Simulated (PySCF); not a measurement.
## A series of derivatives of C[SiH]([SiH3])[SiH3]

Parent skeleton `[CH3:1][SiH:2]([SiH3:3])[SiH3:4]`; one hydrogen on atom 2 is replaced by X. Hydrogens on one atom are averaged.

[PySCF 2.14: coordinates at the GFN2-xTB level; PBE0/pcSseg-1 with gauge-including orbitals; no solvent; fast rotation and ring inversion assumed for equivalent nuclei; relativity neglected; a single conformation]

Referencing at the same level of theory: 13C and 29Si and 1H vs TMS.

Parent (X = H): C1 -7.1, Si2 -88.2, Si3/Si4 -113.5, H(C1) 0.29, H(Si3)/H(Si4) 3.47 ppm. Effects are Δδ = δ(X) − δ(H), positive for deshielding.

Known members:
```csv
X,C1,Si2,Si3/Si4,H(C1),H(Si3)/H(Si4)
CH2CF3,+5.0,+40.8,+7.7,+0.03,+0.12
COOCH3,+3.0,+26.3,+4.3,+0.17,+0.10
NMe2,+8.8,+75.6,-8.9,+0.24,-0.09
CH2CN,+6.0,+49.4,+2.5,+0.06,+0.16
NHCOCH3,+6.9,+57.3,+10.9,+0.05,+0.04
```

Four more derivatives gave (Δδ, ppm):
| compound | C1 | Si2 | Si3/Si4 | H(C1) | H(Si3)/H(Si4) |
| --- | --- | --- | --- | --- | --- |
| 1 | +2.5 | +42.0 | +3.6 | -0.11 | -0.01 |
| 2 | +4.9 | +14.6 | +5.0 | +0.29 | +0.18 |
| 3 | +2.0 | +25.2 | +2.2 | +0.09 | +0.13 |
| 4 | +11.3 | +104.2 | +1.8 | +0.36 | +0.26 |

Question: Their substituents are CH2OCH3, CN, COCH3, OCHO. Which is which?

Answer: 1: X = CH2OCH3 (COC[Si](C)([SiH3])[SiH3]); 2: X = CN (C[Si]([SiH3])([SiH3])C#N); 3: X = COCH3 (CC(=O)[Si](C)([SiH3])[SiH3]); 4: X = OCHO (C[Si]([SiH3])([SiH3])OC=O).

Time and hardware: 10 timed runs behind this (PBE0/pcSseg-1 NMR shielding; inputs of 14 to 22 atoms) took 13 to 62 s of wall time each (median 41 s), on one thread of Arm Neoverse N1 or Arm Neoverse V1. The hosts were shared with other jobs.
